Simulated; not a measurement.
`[Cl][SnH2][Br]` + `CB(F)[SiH3]` → `[F][SnH]([Cl])[Br]` + `CB[SiH3]`  (redistribution)

Calculated with an electronic-structure code (gas phase, PBE0-D4/def2-TZVP geometries, no zero-point term in ΔE). CCSD(T)/CBS is the MP2 limit (def2-TZVPP, def2-QZVPP) plus CCSD(T) − MP2 in def2-TZVPP, frozen cores. Functionals use def2-TZVPP. B3LYP here is the variant with VWN-RPA as its local correlation; programs differ in this. HSE06 is defined as in plane-wave codes. def2 core potentials past Kr. For Br, Sn outer-core shells are correlated without core-valence functions, which leaves a few kJ/mol of doubt a bond. Scalar relativity is left out up to krypton.

**Question.** Is it downhill or uphill in electronic energy at CCSD(T)/CBS, and by how much? (An estimate is asked.)

**Answer.** The calculation gave: Uphill: ΔE = +21.6 kcal/mol.

**Question.** What do these levels give: B3LYP-D4, HSE06-D4, ωB97M-V, r2SCANh, LC-ωPBE, SCS-MP2/def2-QZVPP? (An estimate is asked.)

**Answer.** The program gave: B3LYP-D4 22.7, HSE06-D4 23.7, ωB97M-V 23.5, r2SCANh 23.0, LC-ωPBE 23.0, SCS-MP2/def2-QZVPP 21.3 kcal/mol.

Largest T1 diagnostic among the species: 0.013.

Leaving LDA and LC-ωPBE aside and taking each functional with its dispersion term where it has one, the values, not all of them listed here, spread over 2.6 kcal/mol, from revPBE-D4 to PBE-QIDH. LDA lies +4.2 kcal/mol from PBE without D4. At CCSD(T), def2-SVP lies +5.5 kcal/mol from the extrapolated value and def2-TZVPP +2.3 kcal/mol. From BLYP to BHLYP (50 % exact exchange), in def2-TZVPP and without D4, ΔE moves by +2.1 kcal/mol.

Wall times of runs on species here (5 to 10 atoms): revPBE-D4/def2-TZVPP single point (4 runs), 2.3 to 3.9 s each on 2 to 4 threads; HSE06-D4/def2-TZVPP single point (2 runs), 3.8 to 6.5 s each on 2 threads; wB97M-V/def2-TZVPP single point (4 runs), 13 to 25 s each on 2 to 4 threads; PBE0-D4/def2-TZVP vibrational analysis (4 runs), 1.7 to 2.4 min each on 2 to 4 threads. The processor was Arm Neoverse N1 (where recorded). Some hosts were shared, and the program was a development build.
